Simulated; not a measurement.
One change: `CNC(C)=S` becomes `C[C](=S)[GeH3]`.

PBE0-D4/def2-TZVP geometries, multiplicity 1.

Scalar relativity is left out up to krypton.

```
                                      property  `CNC(C)=S`
size of the dipole moment (PBE/def2-TZVPP) / D        4.86
             HOMO energy (PBE/def2-TZVPP) / eV       -4.71
            HOMO energy (PBE0/def2-TZVPP) / eV       -5.90
          HOMO–LUMO gap (PBE0/def2-TZVPP) / eV        5.23
       HOMO–LUMO gap (ωB97M-V/def2-TZVPP) / eV        9.54
         HOMO–LUMO gap (B3LYP/def2-TZVPP) / eV        4.78
```

(1) Give the same properties after the change, and the shifts. (Best estimate.)

Answers

(1) Computed: 
```tsv
property	`C[C](=S)[GeH3]`	shift
size of the dipole moment (PBE/def2-TZVPP) / D	2.05	-2.81
HOMO energy (PBE/def2-TZVPP) / eV	-5.11	-0.40
HOMO energy (PBE0/def2-TZVPP) / eV	-6.27	-0.37
HOMO–LUMO gap (PBE0/def2-TZVPP) / eV	3.96	-1.27
HOMO–LUMO gap (ωB97M-V/def2-TZVPP) / eV	8.27	-1.27
HOMO–LUMO gap (B3LYP/def2-TZVPP) / eV	3.55	-1.23
```

With PBE0 the HOMO falls by 0.37 eV and the LUMO falls by 1.65 eV, so the gap narrows by about 1.28 eV. PBE moves the HOMO by -0.40 eV and ωB97M-V by -0.33 eV. Dipoles are sizes alone; their direction can turn.

B3LYP here is the variant with VWN-RPA as its local correlation; programs differ in this.

Positive LUMOs are unbound, so they and the gaps depend on the basis.

Wall times of runs on species here (10 to 12 atoms): PBE0-D4/def2-TZVPP single point (2 runs), 3.1 to 3.3 s each; wB97M-V/def2-TZVPP single point (2 runs), 12 s each; PBE0-D4/def2-TZVP relaxation (2 runs), 23 to 56 s each. They ran on 4 threads of Arm Neoverse V1 or Arm Neoverse V2. The hosts were shared with other jobs. The program was a development build.
